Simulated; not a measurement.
Ra3+, configuration [Hg] 6p5.

All-electron calculation, scalar-relativistic Kohn-Sham, LDA (Slater exchange, Perdew-Wang correlation), spin-polarised, spherical densities, point nucleus; open shells are filled with parallel spins first (spin-orbit coupling, left out, can overturn this in heavy ions). Program: a radial shooting solver on a logarithmic mesh with Libxc functionals.

Energy parts (hartree):
total: -24959.6981
kinetic: 28871.8257
electron-nucleus: -62732.1938
Hartree: 9323.5107
exchange-correlation: -422.8406

Orbitals (lengths in bohr, moments of r in powers of bohr):
orbital  occ.  eigenvalue (hartree)      <r>
1s up       1             -3828.921  0.01456
1s down     1             -3828.919  0.01456
2s up       1             -704.4591  0.06119
2s down     1             -704.4584  0.06119
2p up       3             -593.6620  0.05641
2p down     3             -593.6610  0.05641
3s up       1             -175.4170   0.1579
3s down     1             -175.4161   0.1579
3p up       3             -144.3101   0.1612
3p down     3             -144.3092   0.1612
3d up       5             -115.4928   0.1463
3d down     5             -115.4920   0.1463
4s up       1             -43.69253   0.3440
4s down     1             -43.69123   0.3440
4p up       3             -33.51715   0.3690
4p down     3             -33.51576   0.3690
4d up       5             -22.66980   0.3844
4d down     5             -22.66828   0.3844
4f up       7             -10.93708   0.3877
4f down     7             -10.93548   0.3877
5s up       1              -9.82161   0.7308
5s down     1              -9.81824   0.7307
5p up       3              -6.77152   0.8250
5p down     3              -6.76773   0.8248
5d up       5              -3.44769   0.9943
5d down     5              -3.44126   0.9929
6s up       1              -2.16859    1.643
6s down     1              -2.14700    1.641
6p up       3              -1.45482    1.991
6p down     2              -1.43148    1.994

The highest occupied level is 6p down at -38.953 eV. Summed over all electrons, <r^2> = 51.12 bohr^2, which gives a Langevin (diamagnetic) susceptibility term of -40.5 x 10^-6 cm^3/mol. Spin moment in Bohr magnetons: 1.

Run time: the calculation behind this took 0.4 s of wall time on one thread (processor not recorded).
